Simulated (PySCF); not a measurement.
Species: C₅H₄ClN.
Bonds: Cl1–C2, C2–C3 (aromatic), C3–C4 (aromatic), C4–C5 (aromatic), C5–N6 (aromatic), N6–C7 (aromatic), C2–C7 (aromatic). Hydrogens: H8 on C3; H9 on C4; H10 on C5; H11 on C7.

Structure optimised with GFN2-xTB, isolated species.

**Question.** Give the optimised bond lengths and angles.

**Answer.** 
| bond | length (Å) |
| --- | --- |
| Cl1–C2 | 1.726 |
| C2–C3 | 1.388 |
| C3–C4 | 1.385 |
| C4–C5 | 1.387 |
| C5–N6 | 1.322 |
| N6–C7 | 1.318 |
| C2–C7 | 1.390 |
| C3–H8 | 1.079 |
| C4–H9 | 1.079 |
| C5–H10 | 1.081 |
| C7–H11 | 1.081 |

A selection of angles:
| angle | degrees |
| --- | --- |
| Cl1–C2–C3 | 120.4 |
| Cl1–C2–C7 | 120.5 |
| C3–C2–C7 | 119.1 |
| C2–C3–C4 | 118.1 |
| C2–C3–H8 | 120.5 |
| C4–C3–H8 | 121.4 |
| C3–C4–C5 | 118.5 |
| C3–C4–H9 | 120.7 |
| C5–C4–H9 | 120.8 |
| C4–C5–N6 | 123.2 |
| C4–C5–H10 | 121.3 |
| N6–C5–H10 | 115.5 |
| C5–N6–C7 | 118.8 |
| N6–C7–H11 | 116.4 |
| C2–C7–N6 | 122.4 |
| C2–C7–H11 | 121.2 |

The 7 heavy atoms lie in one plane (0.000 Å rms). The 6-membered ring C2–C3–C4–C5–N6–C7 has internal angles of 118.1° to 123.2°; it is planar, 0.00 Å rms from its mean plane, widest ring torsion 0°.

Point group: Cs (every atom within 0.08 Å of its image). Whether it is a minimum is left open (no frequencies).

The numbers are calculated, not measured.

Time and hardware: the PBE0/pcSseg-1 NMR shielding run behind this (11 atoms in its input) needed 16 s of wall time on one thread (processor not recorded).
